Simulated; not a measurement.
The numbers below are computed, except where a source is named.
Hs3+, configuration [Rn] 5f14 6d3 7p2 (not the ground configuration). Code: a radial shooting solver on a logarithmic mesh with Libxc functionals. Model: Dirac Kohn-Sham, PBE, spin-unpolarised, spherical densities, finite nucleus; open shells are shared between the two j in proportion to 2j + 1; Fermi nuclear charge, rms radius 5.97 fm (estimated from 0.836 A^(1/3) + 0.57 fm).

Normalised radial functions P(r) = r R(r) (large component), r in bohr:

```
   r/bohr * 7p1/2 (the largest magnitude, 0.735, reaches the edge; | marks zero)
 0.001193                             |*
 0.001643                             |*
 0.002245                             |*
 0.003091                             |*
 0.004223                             | *
 0.005816                             | *
 0.007945                             |  *
  0.01094                             |  *
  0.01495                             |  *
  0.02058                             |  *
  0.02812                             | *
  0.03842                             *
  0.05291                          *  |
  0.07228                        *    |
  0.09954                          *  |
    0.136                             |  *
   0.1873                             |     *
   0.2558                             |*
   0.3523                     *       |
   0.4813                       *     |
   0.6629                             |      *
   0.9056                             |             *
    1.247                             |  *
    1.704            *                |
    2.328  *                          |
    3.205        *                    |
    4.379                    *        |
     6.03                           * |
    8.238                             *
```

7p1/2: eigenvalue -28.331 eV, 5 radial nodes at r = 0.0386, 0.117, 0.267, 0.568, 1.30 bohr, <r> = 2.64 bohr, 90 % of the charge inside 3.75 bohr.

Run time: the run behind this took 0.28 s on one thread (processor not recorded).
